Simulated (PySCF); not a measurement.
**Calculated properties of `C=CCCC[SiH3]`**

C5H12Si.
Cartesian coordinates in Å at the GFN2-xTB level; atoms count from 1:
```xyz
18
C5H12Si angstrom
C     -3.3142    0.1354    0.1954
C     -2.2289    0.4104   -0.5027
C     -1.0156   -0.4599   -0.5620
C      0.2210    0.2677   -0.0225
C      1.4694   -0.6071   -0.0844
Si     3.0204    0.2627    0.5884
H     -4.1652    0.7947    0.2161
H     -3.3996   -0.7690    0.7757
H     -2.1679    1.3270   -1.0760
H     -0.8291   -0.7469   -1.6018
H     -1.1838   -1.3711    0.0161
H      0.3825    1.1785   -0.6042
H      0.0324    0.5668    1.0115
H      1.6358   -0.9139   -1.1198
H      1.2863   -1.5247    0.4795
H      3.2794    1.4709   -0.1978
H      4.1651   -0.6444    0.4874
H      2.8033    0.6291    1.9895
```

Some functional groups and rings: C=C double bond, Si–H bond and C–Si bond.

**GFN2-xTB geometry**

```yaml
Point_group_of_the_GFN2-xTB_geometry: C1
Rotational_constants_A_B_C_of_the_GFN2-xTB_geometry: 11.073, 0.873, 0.855 GHz
```

From CAM-B3LYP/def2-SVPD ground state and vertical TDDFT (core frozen in the response) (PySCF):

```yaml
Dipole_moment: 0.45 D
HOMO_energy: -8.75 eV
LUMO_energy: 1.21 eV
HOMO–LUMO_gap: 9.96 eV
Lowest_singlet_excitation: 7.33 eV (169 nm, f = 0.023)
Strongest_line_among_the_8_lowest_singlet_transitions: S2 at 7.47 eV (166 nm, f = 0.535)
Lowest_triplet_excitation_Tamm–Dancoff: 4.50 eV
Static_isotropic_polarisability: 89.9 au
Electronic_spatial_extent_⟨r²⟩_about_the_centre_of_nuclear_charge: 1376 bohr²
```

Monoisotopic mass (most abundant isotopes): 100.0708 u.

The largest Löwdin shares of the HOMO are 0.36 on C1, 0.32 on C2, 0.08 on C3 and 0.05 on C4. The dipole matches unit charges of opposite sign 0.09 Å apart (1 e·Å = 4.8032 D). The polarisability is 13.33 Å³ as a volume (1 au = 0.148185 Å³), or 1.61 au for each of the 56 electrons. S1 lies 2.63 eV below the HOMO–LUMO gap.

Isolated species at its GFN2-xTB geometry (one conformer only).

Run time: the TDDFT CAM-B3LYP/def2-SVPD run behind this (18 atoms in its input) took 95 s of wall time on one thread of Arm Neoverse N1, with a peak memory of 1 GiB. The host was shared with other jobs, which can slow a run.
